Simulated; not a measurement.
Values are calculated unless marked as measured or tabulated.
How relativity changes the ionisation of the fermium ion Fm2+ ([Rn] 5f12) to Fm3+ ([Rn] 5f11). Spin-unpolarised spherical Kohn-Sham, PBE, point nucleus unless stated (finite: rms radius 5.8852 fm), a radial shooting solver on a logarithmic mesh with Libxc functionals. A level marked "c x" has the speed of light scaled by that factor and shares open shells by 2j + 1; other Dirac levels either fill j = l - 1/2 first or share by 2j + 1.

| level | E(Fm2+) (hartree) | E(Fm3+) (hartree) | IE (eV) | HOMO | <r> HOMO (bohr) |
|---|---|---|---|---|---|
| non-rel. | -31287.0932 | -31285.8079 | 34.976 | 5f | 1.021 |
| scalar-rel. | -34732.9397 | -34731.9413 | 27.168 | 5f | 1.109 |
| scalar-rel., finite nucleus | -34692.0255 | -34691.0264 | 27.185 | 5f | 1.108 |
| Dirac, 2j+1 shares | -34922.4776 | -34921.4920 | 26.822 | 5f7/2 | 1.134 |
| Dirac, low j first | -34922.5395 | -34921.5903 | 25.830 | 5f7/2 | 1.136 |
| Dirac, 2j+1 shares, finite nucleus | -34880.4447 | -34879.4583 | 26.842 | 5f7/2 | 1.133 |
| Dirac, c x 1.25 | -33319.4750 | -33318.3845 | 29.674 | 5f7/2 | 1.085 |
| Dirac, c x 2 | -31993.5943 | -31992.3857 | 32.887 | 5f7/2 | 1.043 |
| Dirac, c x 100 | -31287.3583 | -31286.0730 | 34.975 | 5f7/2 | 1.021 |

NIST Atomic Spectra Database: 23.2 eV (semi-empirical). The relativistic part of the total energy of Fm2+ is -3593 hartree (Dirac, 2j+1 shares, finite nucleus), 11 % of the non-relativistic value. Spin polarisation and multiplet splitting of open shells are left out at every level.

Beside tabulated values, note that relativity, absent from the non-relativistic runs, is large for the heavy elements, and spin-unpolarised runs miss the spin-polarisation part of the exchange energy of open shells, and scalar-relativistic runs lack spin-orbit coupling.

Run times: 18 timed runs behind this took 0.1 to 0.18 s of wall time each (median 0.17 s), on one thread (processor not recorded).
